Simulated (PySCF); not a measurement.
Two species compared at the same levels of theory.

First species: C₂H₆GeS₂.
Atom-mapped SMILES: `[CH2:1]1[CH2:2][S:3][GeH2:4][S:5]1` (hydrogens: H6, H7 on C1; H8, H9 on C2; H10, H11 on Ge4)

Cartesian coordinates in Å at the PBE0-D3(BJ)/def2-SVP level; atoms count from 1:
```
atom  x, y, z in Å
C1    -0.846   -0.965   -0.133
C2    -1.161    0.414    0.411
S3     0.280    1.191    1.228
Ge4    1.780    0.491   -0.262
S5     0.486   -0.931   -1.387
H6    -0.581   -1.655    0.681
H7    -1.725   -1.373   -0.658
H8    -1.932    0.342    1.195
H9    -1.540    1.071   -0.386
H10    2.961   -0.162    0.478
H11    2.288    1.582   -1.222
```

Second species: C₅H₁₀BNO.
SMILES: `[BH3-][NH2+]CC1=CC=CO1`

Levels: PBE0/def2-SVPD for dipole moment, HOMO energy, LUMO energy, HOMO–LUMO gap, static isotropic polarisability and electronic spatial extent ⟨r²⟩ about the centre of nuclear charge; TDDFT PBE0/def2-SVPD for lowest singlet excitation; TDA PBE0/def2-SVPD for lowest triplet excitation (Tamm–Dancoff); ΔSCF PBE0/def2-SVPD for vertical ionisation energy; PBE0-D3(BJ)/def2-SVP for rotational constant A and rotational constant C. Geometries: PBE0-D3(BJ)/def2-SVP. Each structure is a single optimised conformer of the isolated species, non-relativistic unless stated; the electronic structure was computed with PySCF and density fitting.

Dipoles, sizes and rotational constants follow the conformer. The torsions of the flexible species, by atom-mapped SMILES:
- `[BH3-:1][NH2+:2][CH2:3][c:4]1[cH:5][cH:6][cH:7][o:8]1`: B1–N2–C3–C4 180°, N2–C3–C4–C5 112°

```tsv
property	column X	column Y
dipole moment	6.03 D	1.06 D
HOMO energy	-7.22 eV	-7.02 eV
LUMO energy	-0.60 eV	-0.53 eV
HOMO–LUMO gap	6.62 eV	6.49 eV
lowest singlet excitation	5.97 eV	5.07 eV
lowest triplet excitation (Tamm–Dancoff)	3.92 eV	4.71 eV
static isotropic polarisability	89.0 au	93.3 au
vertical ionisation energy	9.00 eV	9.01 eV
electronic spatial extent ⟨r²⟩ about the centre of nuclear charge	1224 bohr²	916 bohr²
rotational constant A	6.397 GHz	2.440 GHz
rotational constant C	0.986 GHz	1.258 GHz
```

Task: Which column belongs to which species?

Result: Column X is the second species and column Y the first. The first has 11 atoms and 82 electrons, the second 18 and 60.

Task: How does each property change from the first species to the second?

Result: dipole moment +4.97 D; HOMO energy -0.20 eV; LUMO energy -0.07 eV; HOMO–LUMO gap +0.13 eV; lowest singlet excitation +0.90 eV; lowest triplet excitation (Tamm–Dancoff) -0.79 eV; static isotropic polarisability -4.3 au; vertical ionisation energy -0.01 eV; electronic spatial extent ⟨r²⟩ about the centre of nuclear charge +308 bohr²; rotational constant A +3.957 GHz; rotational constant C -0.272 GHz.

On the first: S1 lies 1.42 eV below the HOMO–LUMO gap. The principal polarisabilities are 75.9, 99.7 and 104.3 au; their mean is the isotropic value. Relativistic effects, spin–orbit coupling among them, are left out although an element past zinc is present.

On the second: The ΔSCF ionisation energy exceeds −ε(HOMO) by 1.78 eV with PBE0. The principal polarisabilities are 67.9, 85.0 and 114.1 au; their mean is the isotropic value.

Wall time of the runs with 11 to 18 atoms in the input: PBE0-D3(BJ)/def2-SVP geometry optimisation (2 runs), 61 to 85 s each; TDDFT PBE0/def2-SVPD (2 runs), 1.9 to 3.5 min each. They ran on one thread of Arm Neoverse V2 (where recorded). The times give a sense of scale, and aren't a controlled comparison. Some hosts were shared, so the times are rough.
